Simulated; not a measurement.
## Ligand exchange: GeH3(CH3) + HI → GeH2(CH3)I + H2

Species: GeH3(CH3) (methyl germane), singlet; HI (hydrogen iodide), singlet; GeH2(CH3)I, singlet; H2, singlet. The partners trade H for I: Ge–H and H–I bonds give way to Ge–I and H–H.

Shapes, held fixed at every level: PBE0-D4/def2-TZVP. Programs: an electronic-structure code. The zero-point and thermal change to 298 K, harmonic and unscaled (PBE0-D4/def2-TZVP), is -1.2 kJ/mol.

```csv
level,kind,ΔH(298 K) (kJ/mol),less CCSD(T)/def2-TZVPP,core time (sum over the molecules)
r2SCAN-D4/def2-TZVPP,meta-GGA,-75.2,-8.5,21 s
B3LYP-D4/def2-TZVPP,global hybrid,-72.4,-5.7,20 s
wB97M-V/def2-TZVPP,range-separated hybrid,-71.0,-4.3,46 s
wB97X-V/def2-TZVPP,range-separated hybrid,-69.5,-2.8,33 s
B2PLYP/def2-TZVPP,double hybrid,-69.1,-2.4,26 s
MP2/def2-SVP,perturbation theory,-67.4,-0.7,–
CCSD(T)/def2-TZVPP,coupled cluster or CI,-66.7,0.0,5.5 min
```

The highest level, CCSD(T)/def2-TZVPP, gives ΔH(298 K) = -66.7 kJ/mol; the levels span -75.2 to -66.7. The column of differences is taken from that level and isn't an error. No measured value is set beside it here. For atoms past krypton def2 sets carry core potentials with scalar relativity. Relativity is left out for Ge. Outer-core shells of Ge, I are correlated, in sets that cover them unevenly. Core time is wall time times threads, on shared x86 and Arm servers, and rough.

Cost: 32 timed runs behind this (inputs of 2 to 8 atoms) needed 0.1 to 84 s of wall time each (median 1.8 s), on 2 to 4 threads of Intel Xeon 6975P-C (where recorded). Of these: B3LYP-D4/def2-TZVPP single point (4 runs), 0.1 to 4.1 s each; PBE0-D4/def2-TZVP vibrational analysis (4 runs), 0.15 to 84 s each. Each time covers all that its run computed. Some hosts were shared, and the program was a development build.
